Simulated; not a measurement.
All-electron atom: Mt0.6+ in [Rn] 5f13.4 6d7 7s2 (fractional occupations, a model configuration).

Method: Dirac Kohn-Sham, PBE, spin-unpolarised, spherical densities, point nucleus; open shells are shared between the two j in proportion to 2j + 1; computed with a radial shooting solver on a logarithmic mesh with Libxc functionals.

Energy parts (hartree):
part                        energy
total                  -44066.5608
kinetic                 62243.3799
electron-nucleus      -121444.0145
Hartree                 15800.8098
exchange-correlation     -666.7361

Orbitals (lengths in bohr, moments of r in powers of bohr; <r^-3> diverges for s and p1/2; r(90%) holds 90 % of the orbital's charge):
| orbital | occ. | eigenvalue (hartree) | <r> | <r^-3> | <r^2> | r(90%) |
|---|---|---|---|---|---|---|
| 1s1/2 | 2 | -6576.169 | 0.01026 | - | 0.0001531 | 0.0195 |
| 2s1/2 | 2 | -1318.802 | 0.04220 | - | 0.002190 | 0.0681 |
| 2p1/2 | 2 | -1276.227 | 0.03314 | - | 0.001438 | 0.0578 |
| 2p3/2 | 4 | -933.0864 | 0.04606 | 66660 | 0.002592 | 0.0751 |
| 3s1/2 | 2 | -350.4662 | 0.1116 | - | 0.01444 | 0.166 |
| 3p1/2 | 2 | -331.5955 | 0.1037 | - | 0.01274 | 0.159 |
| 3p3/2 | 4 | -249.1053 | 0.1268 | 17880 | 0.01874 | 0.190 |
| 3d3/2 | 4 | -222.2548 | 0.1082 | 3232 | 0.01375 | 0.169 |
| 3d5/2 | 6 | -207.7553 | 0.1145 | 2203 | 0.01528 | 0.177 |
| 4s1/2 | 2 | -98.59656 | 0.2398 | - | 0.06519 | 0.344 |
| 4p1/2 | 2 | -89.79364 | 0.2362 | - | 0.06378 | 0.343 |
| 4p3/2 | 4 | -66.55521 | 0.2786 | 5169 | 0.08824 | 0.402 |
| 4d3/2 | 4 | -53.61181 | 0.2704 | 909.4 | 0.08422 | 0.399 |
| 4d5/2 | 6 | -49.77200 | 0.2818 | 598.3 | 0.09125 | 0.415 |
| 4f5/2 | 6 | -32.75726 | 0.2615 | 161.2 | 0.07905 | 0.399 |
| 4f7/2 | 8 | -31.64095 | 0.2669 | 146.7 | 0.08217 | 0.406 |
| 5s1/2 | 2 | -24.97679 | 0.4776 | - | 0.2554 | 0.672 |
| 5p1/2 | 2 | -21.18330 | 0.4880 | - | 0.2678 | 0.692 |
| 5p3/2 | 4 | -14.68511 | 0.5726 | 1438 | 0.3681 | 0.811 |
| 5d3/2 | 4 | -9.36934 | 0.6099 | 225.9 | 0.4217 | 0.880 |
| 5d5/2 | 6 | -8.43830 | 0.6359 | 145.4 | 0.4583 | 0.918 |
| 5f5/2 | 5.74286 | -2.26159 | 0.7615 | 27.51 | 0.6781 | 1.16 |
| 5f7/2 | 7.65714 | -2.07812 | 0.7803 | 24.53 | 0.7126 | 1.19 |
| 6s1/2 | 2 | -4.43389 | 0.9933 | - | 1.100 | 1.40 |
| 6p1/2 | 2 | -3.14116 | 1.072 | - | 1.288 | 1.53 |
| 6p3/2 | 4 | -1.87425 | 1.314 | 259.9 | 1.937 | 1.88 |
| 6d3/2 | 2.8 | -0.49504 | 1.797 | 23.25 | 3.754 | 2.73 |
| 6d5/2 | 4.2 | -0.40415 | 1.942 | 13.64 | 4.407 | 2.97 |
| 7s1/2 | 2 | -0.48739 | 2.550 | - | 7.332 | 3.71 |

The highest occupied level is 6d5/2 at -10.997 eV. Summed over all electrons, <r^2> = 75.44 bohr^2, which gives a Langevin (diamagnetic) susceptibility term of -59.7 x 10^-6 cm^3/mol. The density falls to 0.001 e/bohr^3 at r = 4.32 bohr.

Time and hardware: the run behind this needed 0.31 s on one thread of Arm Neoverse N1. The host was shared with other jobs, which can slow a run.
